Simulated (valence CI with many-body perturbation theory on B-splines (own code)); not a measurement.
## E1 transitions of Rn81+

Calculated by relativistic CI+MBPT: three valence electrons over a frozen Dirac-Fock core [He], a basis of 11 s, 11 p, 9 d, 7 f, 5 g, 2 h, 1 i functions for each j, with the one-electron correlation potential Σ1 (screened to all orders), the two-electron term Σ2, the three-electron term Σ3, Breit, model QED; selected single and double excitations, second order for the rest (own B-spline code, finite nucleus).

The last digits are not significant, and no measured levels were compared; by estimate large intervals hold to a few tenths of a per cent, small ones and those within an open d or f shell to about a per cent.

Lines 1 to 50 of 295 in falling wavelength, among levels below 20200 eV, chosen from the strongest by gf and those to the six lowest levels. Wavelengths and rates use the calculated energies. Electric multipoles are in the length gauge, E1 and E2 with the static RPA response of the core. Weak lines are less certain than strong ones. Lines between different terms over intervals too small for the method are left out, as are lines whose strength nearly cancels. The highest levels of a list are the least certain.

Levels are named by their leading jj configuration (3d3/2^4 stands for four electrons in 3d with j = 3/2), which in mixed levels can hold well under half, so a name can repeat and another be missing. Letters in brackets count levels of one name in rising energy.

```csv
λ vac (Å),Upper,Lower,A (s⁻¹),S (a.u.) with core polarisation,S without
48.97,(2s 2p1/2 2p3/2) J=3/2 [a],(2s^2 2p3/2) J=3/2,1.91e+09,4.44e-04,4.44e-04
43.93,(2p1/2^2 3d5/2) J=5/2,(2p1/2^2 3p3/2) J=3/2,1.51e+11,3.79e-02,3.79e-02
43.83,(2s 2p3/2 3d5/2) J=7/2 [a],(2s 2p3/2 3p3/2) J=5/2 [a],9.99e+10,3.32e-02,3.32e-02
43.58,(2s 2p3/2 3d5/2) J=9/2,(2s 2p3/2 3p3/2) J=7/2,1.38e+11,5.63e-02,5.63e-02
43.46,(2p1/2 2p3/2 3d5/2) J=7/2 [a],(2p1/2 2p3/2 3p3/2) J=5/2 [a],1.40e+11,4.52e-02,4.52e-02
43.19,(2s 2p1/2 3d5/2) J=5/2 [a],(2s 2p1/2 3p3/2) J=3/2 [a],1.40e+11,3.34e-02,3.34e-02
42.82,(2p1/2 2p3/2 3d5/2) J=9/2,(2p1/2 2p3/2 3p3/2) J=7/2,1.13e+11,4.38e-02,4.38e-02
42.65,(2s 2p1/2 3d5/2) J=7/2,(2s 2p1/2 3p3/2) J=5/2,8.99e+10,2.75e-02,2.75e-02
42.56,(2s 2p3/2 3d5/2) J=5/2 [b],(2s 2p3/2 3p3/2) J=3/2 [b],1.35e+11,3.08e-02,3.08e-02
42.39,(2s 2p1/2 3d5/2) J=5/2 [b],(2s 2p1/2 3p3/2) J=3/2 [b],1.28e+11,2.88e-02,2.88e-02
42.16,(2p1/2 2p3/2 3d5/2) J=5/2 [a],(2p1/2 2p3/2 3p3/2) J=3/2 [a],1.04e+11,2.30e-02,2.30e-02
42.15,(2s 2p3/2 3d5/2) J=7/2 [b],(2s 2p3/2 3p3/2) J=5/2 [b],1.66e+11,4.90e-02,4.90e-02
41.87,(2s 2p1/2 2p3/2) J=5/2,(2s^2 2p3/2) J=3/2,1.24e+10,2.69e-03,2.69e-03
41.80,(2s^2 3d5/2) J=5/2,(2s^2 3p3/2) J=3/2,1.65e+11,3.57e-02,3.57e-02
34.79,(2s 2p1/2^2) J=1/2,(2s^2 2p1/2) J=1/2,3.92e+10,1.63e-03,1.63e-03
33.83,(2p1/2^2 2p3/2) J=3/2,(2s 2p1/2 2p3/2) J=1/2,1.94e+10,1.49e-03,1.49e-03
31.86,(2s 2p1/2 2p3/2) J=1/2,(2s^2 2p3/2) J=3/2,2.73e+10,8.70e-04,8.71e-04
31.79,(2s 2p1/2 2p3/2) J=3/2 [b],(2s^2 2p3/2) J=3/2,1.97e+10,1.25e-03,1.25e-03
26.98,(2p1/2^2 2p3/2) J=3/2,(2s 2p1/2 2p3/2) J=5/2,1.09e+11,4.23e-03,4.24e-03
24.67,(2p1/2^2 2p3/2) J=3/2,(2s 2p1/2 2p3/2) J=3/2 [a],2.72e+10,8.05e-04,8.07e-04
13.77,(2p1/2 2p3/2 3d3/2) J=5/2 [b],(2p1/2 2p3/2 3p1/2) J=3/2 [b],2.19e+12,1.69e-02,1.69e-02
13.71,(2s 2p1/2 3d3/2) J=3/2 [b],(2s 2p1/2 3p1/2) J=1/2 [b],2.09e+12,1.06e-02,1.06e-02
13.67,(2p1/2 2p3/2 3d3/2) J=3/2 [b],(2p1/2 2p3/2 3p1/2) J=3/2 [b],2.35e+12,1.19e-02,1.19e-02
13.64,(2s 2p1/2 3d3/2) J=1/2,(2s 2p1/2 3p1/2) J=1/2 [b],3.03e+12,7.61e-03,7.61e-03
13.34,(2s 2p3/2 3d3/2) J=5/2 [a],(2s 2p3/2 3p1/2) J=3/2 [a],1.83e+12,1.29e-02,1.29e-02
13.34,(2s 2p3/2 3d3/2) J=5/2 [a],(2s 2p3/2 3p1/2) J=5/2,2.10e+12,1.48e-02,1.48e-02
13.31,(2s 2p3/2 3d3/2) J=3/2 [b],(2s 2p3/2 3p1/2) J=3/2 [b],1.64e+12,7.61e-03,7.61e-03
13.29,(2s 2p3/2 3d3/2) J=3/2 [b],(2s 2p3/2 3p1/2) J=1/2,2.12e+12,9.80e-03,9.80e-03
13.24,(2s 2p3/2 3d3/2) J=5/2 [b],(2s 2p3/2 3p1/2) J=3/2 [b],4.02e+12,2.76e-02,2.76e-02
13.23,(2s 2p3/2 3d3/2) J=3/2 [a],(2s 2p3/2 3p1/2) J=3/2 [a],3.22e+12,1.47e-02,1.47e-02
13.20,(2s^2 3d3/2) J=3/2,(2s^2 3p1/2) J=1/2,3.90e+12,1.77e-02,1.77e-02
13.20,(2s 2p3/2 3d3/2) J=7/2,(2s 2p3/2 3p1/2) J=5/2,3.95e+12,3.58e-02,3.58e-02
13.19,(2p1/2^2 3d3/2) J=3/2,(2p1/2^2 3p1/2) J=1/2,4.02e+12,1.82e-02,1.82e-02
13.18,(2p1/2 2p3/2 3d3/2) J=5/2 [a],(2p1/2 2p3/2 3p1/2) J=3/2 [a],3.18e+12,2.15e-02,2.15e-02
13.15,(2s 2p1/2 3d3/2) J=3/2 [a],(2s 2p1/2 3p1/2) J=1/2 [a],3.86e+12,1.73e-02,1.73e-02
13.12,(2s 2p3/2 3d3/2) J=1/2 [a],(2s 2p3/2 3p1/2) J=3/2 [a],4.24e+12,9.44e-03,9.44e-03
13.12,(2p1/2 2p3/2 3p3/2) J=3/2 [a],(2p1/2 2p3/2 3s) J=3/2 [b],2.77e+12,1.24e-02,1.24e-02
13.12,(2p1/2 2p3/2 3d3/2) J=7/2,(2p1/2 2p3/2 3p1/2) J=5/2,4.07e+12,3.63e-02,3.63e-02
13.10,(2s 2p1/2 3d3/2) J=5/2,(2s 2p1/2 3p1/2) J=3/2,4.00e+12,2.67e-02,2.67e-02
13.09,(2p1/2 2p3/2 3d3/2) J=3/2 [a],(2p1/2 2p3/2 3p1/2) J=1/2,2.27e+12,1.01e-02,1.01e-02
13.07,(2s 2p3/2 3p3/2) J=3/2 [a],(2s 2p3/2 3s) J=3/2 [a],4.80e+12,2.12e-02,2.12e-02
13.05,(2s 2p3/2 3d3/2) J=1/2 [b],(2s 2p3/2 3p1/2) J=1/2,3.58e+12,7.85e-03,7.85e-03
13.02,(2s 2p1/2 3p3/2) J=3/2 [b],(2s 2p1/2 3s) J=1/2 [b],3.28e+12,1.43e-02,1.43e-02
13.00,(2p1/2 2p3/2 3p3/2) J=7/2,(2p1/2 2p3/2 3s) J=5/2,5.41e+12,4.69e-02,4.69e-02
12.97,(2p1/2 2p3/2 3d3/2) J=1/2 [a],(2p1/2 2p3/2 3p1/2) J=1/2,3.72e+12,8.02e-03,8.02e-03
12.97,(2s 2p1/2 3p3/2) J=1/2,(2s 2p1/2 3s) J=1/2 [b],5.14e+12,1.11e-02,1.11e-02
12.94,(2p1/2 2p3/2 3p3/2) J=5/2 [a],(2p1/2 2p3/2 3s) J=3/2 [a],6.06e+12,3.88e-02,3.88e-02
12.92,(2s 2p3/2 3p3/2) J=5/2 [b],(2s 2p3/2 3s) J=3/2 [b],5.90e+12,3.77e-02,3.77e-02
12.86,(2p1/2 2p3/2 3d3/2) J=5/2 [b],(2p1/2 2p3/2 3p1/2) J=5/2,1.46e+12,9.20e-03,9.20e-03
12.84,(2s 2p1/2 3d3/2) J=3/2 [b],(2s 2p1/2 3p1/2) J=3/2,1.85e+12,7.72e-03,7.72e-03
```

Run time: the run behind this took 1.9 min (wall time) on one thread of Arm Neoverse V1. The host was shared with other jobs.
